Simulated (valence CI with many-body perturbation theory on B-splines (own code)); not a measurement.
**E1 line list for Bk⁹¹⁺**

Level of theory: configuration interaction combined with many-body perturbation theory (CI+MBPT): four valence electrons over a frozen Dirac-Fock core [He], a basis of 11 s, 11 p, 10 d, 8 f, 5 g, 2 h functions for each j, with the one-electron correlation potential Σ1 (screened to all orders), the two-electron term Σ2, the three-electron term Σ3, Breit, model QED; selected single and double excitations, second order for the rest, scaled by the run's own slope (own B-spline code, finite nucleus).

No measured spectrum was set against this ion. As an estimate, large intervals hold to a few tenths of a per cent, small ones and those within an open d or f shell to about a per cent. Among the levels kept, up to 990 cm⁻¹ of a level comes from second order outside the variational space, and about a tenth of that is noise between levels of different J, which matters for small intervals.

Lines 101 to 150 of 583 in falling wavelength, among levels below 2188.1 Ry, chosen from the strongest by gf and those to the six lowest levels. Wavelengths and rates use the calculated energies. Electric multipoles are in the length gauge, E1 and E2 with the static RPA response of the core. Weak lines are less certain than strong ones. Lines between different terms over intervals too small for the method are left out, as are lines whose strength nearly cancels. The highest levels of a list are the least certain.

Levels are named by their leading jj configuration (3d3/2^4 stands for four electrons in 3d with j = 3/2), which in mixed levels can hold well under half, so a name can repeat and another be missing. Letters in brackets count levels of one name in rising energy.

```
λ vac (nm)                           Upper                           Lower   A (s⁻¹)  S (a.u.) with core polarisation  S without
    0.7504  (2s 2p1/2 2p3/2 3d3/2) J=2 [a]  (2s 2p1/2 2p3/2 3p1/2) J=2 [a]  7.96e+12                         8.30e-03   8.30e-03
    0.7494          (2s^2 2p3/2 3d3/2) J=3          (2s^2 2p3/2 3p1/2) J=2  1.66e+13                         2.42e-02   2.42e-02
    0.7491       (2p1/2^2 2p3/2 3d3/2) J=3       (2p1/2^2 2p3/2 3p1/2) J=2  1.68e+13                         2.44e-02   2.44e-02
    0.7485          (2s 2p1/2^2 3d3/2) J=2          (2s 2p1/2^2 3p1/2) J=1  1.68e+13                         1.74e-02   1.74e-02
    0.7477          (2s 2p1/2^2 3p3/2) J=1             (2s 2p1/2^2 3s) J=0  1.61e+13                         9.98e-03   9.99e-03
    0.7471  (2s 2p1/2 2p3/2 3d3/2) J=1 [a]  (2s 2p1/2 2p3/2 3p1/2) J=2 [a]  2.76e+12                         1.70e-03   1.70e-03
    0.7470  (2s 2p1/2 2p3/2 3d3/2) J=2 [c]  (2s 2p1/2 2p3/2 3p1/2) J=2 [c]  4.10e+12                         4.22e-03   4.22e-03
    0.7470  (2s 2p1/2 2p3/2 3d3/2) J=3 [c]  (2s 2p1/2 2p3/2 3p1/2) J=2 [c]  1.66e+13                         2.38e-02   2.38e-02
    0.7467  (2s 2p1/2 2p3/2 3d3/2) J=2 [c]  (2s 2p1/2 2p3/2 3p1/2) J=1 [b]  1.23e+13                         1.27e-02   1.27e-02
    0.7462          (2s^2 2p3/2 3d5/2) J=2     (2s 2p1/2 2p3/2 3s) J=1 [c]  1.65e+12                         1.69e-03   1.69e-03
    0.7461          (2s^2 2p3/2 3d3/2) J=1          (2s^2 2p3/2 3p1/2) J=1  1.38e+13                         8.51e-03   8.51e-03
    0.7461  (2s 2p1/2 2p3/2 3p3/2) J=1 [a]     (2s 2p1/2 2p3/2 3s) J=1 [a]  1.90e+13                         1.17e-02   1.17e-02
    0.7460          (2s^2 2p3/2 3d3/2) J=1          (2s^2 2p3/2 3p1/2) J=2  2.90e+12                         1.78e-03   1.78e-03
    0.7457  (2s 2p1/2 2p3/2 3d3/2) J=3 [a]  (2s 2p1/2 2p3/2 3p1/2) J=2 [a]  1.51e+13                         2.16e-02   2.16e-02
    0.7457          (2s^2 2p1/2 3d3/2) J=2          (2s^2 2p1/2 3p1/2) J=1  1.70e+13                         1.74e-02   1.74e-02
    0.7456  (2s 2p1/2 2p3/2 3d3/2) J=2 [a]  (2s 2p1/2 2p3/2 3p1/2) J=1 [a]  8.42e+12                         8.61e-03   8.61e-03
    0.7450       (2p1/2^2 2p3/2 3d3/2) J=1       (2p1/2^2 2p3/2 3p1/2) J=1  1.42e+13                         8.70e-03   8.70e-03
    0.7447       (2p1/2^2 2p3/2 3d3/2) J=1       (2p1/2^2 2p3/2 3p1/2) J=2  2.97e+12                         1.82e-03   1.82e-03
    0.7445       (2p1/2^2 2p3/2 3p3/2) J=1          (2p1/2^2 2p3/2 3s) J=1  1.82e+13                         1.11e-02   1.11e-02
    0.7435      (2s 2p1/2 2p3/2 3d3/2) J=4      (2s 2p1/2 2p3/2 3p1/2) J=3  1.70e+13                         3.11e-02   3.11e-02
    0.7430  (2s 2p1/2 2p3/2 3p3/2) J=3 [c]     (2s 2p1/2 2p3/2 3s) J=2 [c]  1.75e+13                         2.48e-02   2.48e-02
    0.7425       (2p1/2^2 2p3/2 3p3/2) J=3          (2p1/2^2 2p3/2 3s) J=2  1.80e+13                         2.55e-02   2.55e-02
    0.7423  (2s 2p1/2 2p3/2 3d3/2) J=1 [a]  (2s 2p1/2 2p3/2 3p1/2) J=1 [a]  1.44e+13                         8.74e-03   8.74e-03
    0.7418  (2s 2p1/2 2p3/2 3p3/2) J=2 [b]     (2s 2p1/2 2p3/2 3s) J=2 [b]  1.47e+13                         1.48e-02   1.48e-02
    0.7411          (2s^2 2p3/2 3d3/2) J=0          (2s^2 2p3/2 3p1/2) J=1  1.70e+13                         3.42e-03   3.42e-03
    0.7410  (2s 2p1/2 2p3/2 3d3/2) J=1 [c]      (2s 2p1/2 2p3/2 3p1/2) J=0  1.16e+13                         6.97e-03   6.97e-03
    0.7408  (2s 2p1/2 2p3/2 3d3/2) J=1 [c]  (2s 2p1/2 2p3/2 3p1/2) J=1 [b]  3.70e+12                         2.23e-03   2.23e-03
    0.7405  (2s 2p1/2 2p3/2 3p3/2) J=2 [c]     (2s 2p1/2 2p3/2 3s) J=1 [c]  1.91e+13                         1.91e-02   1.91e-02
    0.7404          (2s^2 2p3/2 3p3/2) J=1             (2s^2 2p3/2 3s) J=1  1.70e+13                         1.02e-02   1.02e-02
    0.7403  (2s 2p1/2 2p3/2 3p3/2) J=2 [c]     (2s 2p1/2 2p3/2 3s) J=2 [c]  3.82e+12                         3.82e-03   3.82e-03
    0.7401       (2p1/2^2 2p3/2 3d3/2) J=0       (2p1/2^2 2p3/2 3p1/2) J=1  1.76e+13                         3.53e-03   3.53e-03
    0.7394  (2s 2p1/2 2p3/2 3d3/2) J=0 [a]  (2s 2p1/2 2p3/2 3p1/2) J=1 [a]  1.77e+13                         3.54e-03   3.54e-03
    0.7393  (2s 2p1/2 2p3/2 3d3/2) J=3 [b]      (2s 2p1/2 2p3/2 3p1/2) J=3  8.24e+12                         1.15e-02   1.15e-02
    0.7390          (2s^2 2p1/2 4p1/2) J=1             (2s^2 2p3/2 3s) J=1  3.73e+12                         2.23e-03   2.23e-03
    0.7383       (2p1/2^2 2p3/2 3p3/2) J=1          (2p1/2^2 2p3/2 3s) J=2  3.86e+12                         2.30e-03   2.30e-03
    0.7367  (2s 2p1/2 2p3/2 3p3/2) J=2 [a]     (2s 2p1/2 2p3/2 3s) J=1 [a]  1.05e+13                         1.04e-02   1.04e-02
    0.7365  (2s 2p1/2 2p3/2 3d5/2) J=2 [c]          (2p1/2^2 2p3/2 3s) J=1  3.29e+12                         3.25e-03   3.25e-03
    0.7349          (2s^2 2p3/2 3p3/2) J=3             (2s^2 2p3/2 3s) J=2  2.57e+13                         3.52e-02   3.52e-02
    0.7347      (2s 2p1/2 2p3/2 3p3/2) J=4         (2s 2p1/2 2p3/2 3s) J=3  2.52e+13                         4.44e-02   4.44e-02
    0.7347  (2s 2p1/2 2p3/2 3d3/2) J=2 [b]      (2s 2p1/2 2p3/2 3p1/2) J=3  4.17e+12                         4.08e-03   4.08e-03
    0.7346  (2s 2p1/2 2p3/2 3p3/2) J=3 [b]     (2s 2p1/2 2p3/2 3s) J=2 [b]  9.82e+12                         1.34e-02   1.35e-02
    0.7344          (2s^2 2p3/2 3p3/2) J=1             (2s^2 2p3/2 3s) J=2  3.61e+12                         2.12e-03   2.12e-03
    0.7342  (2s 2p1/2 2p3/2 3d3/2) J=2 [d]  (2s 2p1/2 2p3/2 3p1/2) J=2 [c]  4.27e+12                         4.17e-03   4.17e-03
    0.7339  (2s 2p1/2 2p3/2 3d3/2) J=2 [d]  (2s 2p1/2 2p3/2 3p1/2) J=1 [b]  1.70e+12                         1.65e-03   1.65e-03
    0.7337  (2s 2p1/2 2p3/2 3p3/2) J=3 [a]     (2s 2p1/2 2p3/2 3s) J=2 [a]  2.54e+13                         3.47e-02   3.47e-02
    0.7334          (2s^2 2p3/2 3d5/2) J=3     (2s 2p1/2 2p3/2 3s) J=2 [c]  4.57e+12                         6.22e-03   6.22e-03
    0.7329          (2s^2 2p1/2 3d3/2) J=1          (2s^2 2p1/2 3p1/2) J=1  6.25e+12                         3.64e-03   3.64e-03
    0.7327  (2s 2p1/2 2p3/2 3d3/2) J=1 [d]  (2s 2p1/2 2p3/2 3p1/2) J=2 [c]  2.87e+12                         1.67e-03   1.67e-03
    0.7324  (2s 2p1/2 2p3/2 3d3/2) J=1 [d]  (2s 2p1/2 2p3/2 3p1/2) J=1 [b]  5.29e+12                         3.08e-03   3.08e-03
    0.7324  (2s 2p1/2 2p3/2 3p3/2) J=1 [b]     (2s 2p1/2 2p3/2 3s) J=2 [b]  2.03e+13                         1.18e-02   1.18e-02
```

The run behind this took 98 s (wall time) on one thread of Arm Neoverse V1. The host was shared with other jobs, which can slow a run.
